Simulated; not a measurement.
Program: an electronic-structure code.

The input (input.yaml):

```yaml
crystal:
  periodic: [false, false, false]
  atoms:
    - { symbol: B, position_ang: [-2.812944, 0.211002, 1.045898] }
    - { symbol: B, position_ang: [-1.736079, -0.947833, 1.323042] }
    - { symbol: Al, position_ang: [-0.12933, -1.238965, -0.070188] }
    - { symbol: C, position_ang: [1.595462, -0.270057, 0.068289] }
    - { symbol: Si, position_ang: [1.814366, 1.117431, -1.243506] }
    - { symbol: H, position_ang: [-2.638834, 1.338736, 1.42623] }
    - { symbol: H, position_ang: [-3.789495, 0.037681, 0.367583] }
    - { symbol: H, position_ang: [-1.725783, -1.702102, 2.258875] }
    - { symbol: H, position_ang: [-0.313284, -2.294791, -1.277418] }
    - { symbol: H, position_ang: [1.708695, 0.177263, 1.064012] }
    - { symbol: H, position_ang: [2.418277, -0.985891, -0.072866] }
    - { symbol: H, position_ang: [3.067464, 1.921456, -1.019498] }
    - { symbol: H, position_ang: [0.650744, 2.075459, -1.213453] }
    - { symbol: H, position_ang: [1.877842, 0.531411, -2.627901] }
basis:
  gaussian: { orbitals: "6-31G" }
hamiltonian:
  xc: b3lyp
neb:
  order_check: false
  images: 7
  f_tol: 0.05
  max_iterations: 8
  spring: 0.1
  final_atoms:
    - { symbol: B, position_ang: [-2.812944, 0.211002, 1.045898] }
    - { symbol: B, position_ang: [-1.736079, -0.947833, 1.323042] }
    - { symbol: Al, position_ang: [-0.12933, -1.238965, -0.070188] }
    - { symbol: C, position_ang: [1.595462, -0.270057, 0.068289] }
    - { symbol: Si, position_ang: [1.814366, 1.117431, -1.243506] }
    - { symbol: H, position_ang: [-2.638834, 1.338736, 1.42623] }
    - { symbol: H, position_ang: [-3.789495, 0.037681, 0.367583] }
    - { symbol: H, position_ang: [-1.725783, -1.702102, 2.258875] }
    - { symbol: H, position_ang: [-0.313284, -2.294791, -1.277418] }
    - { symbol: H, position_ang: [1.708695, 0.177263, 1.064012] }
    - { symbol: H, position_ang: [2.418277, -0.985891, -0.072866] }
    - { symbol: H, position_ang: [3.067464, 1.921456, -1.019498] }
    - { symbol: H, position_ang: [0.650744, 2.075459, -1.213453] }
    - { symbol: H, position_ang: [1.877842, 0.531411, -2.627901] }
  initial_path: idpp
```

Command:

```bash
$ dft run input.yaml --threads 1 --pin off --max-ram 2048MiB --backend cpu --events-out ev --progress --plain --runs-dir out
```

Question: What happens when this is run?

Answer: The input was rejected before any iteration.

```
Error: invalid value for `neb.final_atoms`: is identical to crystal.atoms — the two endpoints must differ for a path to exist
```

Cost: the B3LYP/6-31G path search behind this (14 atoms in its input) lasted 0.03 s of wall time on one thread of Arm Neoverse V1. The host was shared, and the program was a development build.
